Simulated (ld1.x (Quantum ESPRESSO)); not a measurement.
# Pseudopotential generation for Au (Z = 79): PAW, LDA (PZ), fully relativistic.

* Element: Au (Z = 79)
* Generator: ld1.x (Quantum ESPRESSO) 7.5
* Type: PAW
* Functional: LDA (PZ)
* Relativity: fully relativistic
* Frozen core: [Xe]
* Valence charge: 25
* Reference configuration: 4f14 5d10 6s1 6p0
* Partial waves: 6s (bound): rcut 2.50, rcutus 2.80 bohr; 6s channel at 0.45 Ry: rcut 2.50, rcutus 2.80 bohr; 6p (bound, empty): rcut 2.55, rcutus 2.90 bohr; 6p channel at 0.45 Ry: rcut 2.55, rcutus 2.90 bohr; 5d (bound): rcut 0.45, rcutus 0.50 bohr; 5d channel at 1 Ry: rcut 0.45, rcutus 0.50 bohr; 4f (bound): rcut 0.80, rcutus 1.00 bohr; 4f channel at -4.8 Ry: rcut 0.80, rcutus 1.00 bohr
* Local potential: all-electron potential smoothed inside 0.60 bohr (lloc = -2)
* Core correction: Bessel-smoothed model core inside 0.50 bohr
* Augmentation charge: PSQ, inside the norm-conserving radii

Open shells are filled in proportion to 2j + 1 (rel_dist='average').

All-electron outer shells of the reference configuration (LDA (PZ), scalar-relativistic, ld1.x):

```json
{"shell": "5s", "level (eV)": "-108.78", "outermost node (bohr)": "0.48", "outermost maximum (bohr)": "0.84"}
{"shell": "4f", "level (eV)": "-81.59", "outermost node (bohr)": "–", "outermost maximum (bohr)": "0.37"}
{"shell": "5p", "level (eV)": "-60.06", "outermost node (bohr)": "0.52", "outermost maximum (bohr)": "0.96"}
{"shell": "5d", "level (eV)": "-7.12", "outermost node (bohr)": "0.56", "outermost maximum (bohr)": "1.21"}
{"shell": "6s", "level (eV)": "-6.09", "outermost node (bohr)": "1.11", "outermost maximum (bohr)": "2.32"}
{"shell": "6p", "level (eV)": "-0.89", "outermost node (bohr)": "1.32", "outermost maximum (bohr)": "3.51"}
```

(1) Is a potential produced?

Results:

(1) No. ld1.x (Quantum ESPRESSO) 7.5 stopped with "compute_chi: chi too large beyond r_c": the function χ = (ε − T − V_loc)φ does not vanish beyond the cutoff radius. The 5d radius of 0.50 bohr lies inside the outermost node of the all-electron wave at 0.56 bohr.

The calculation behind this lasted 0.22 s of wall time on one thread (processor not recorded).
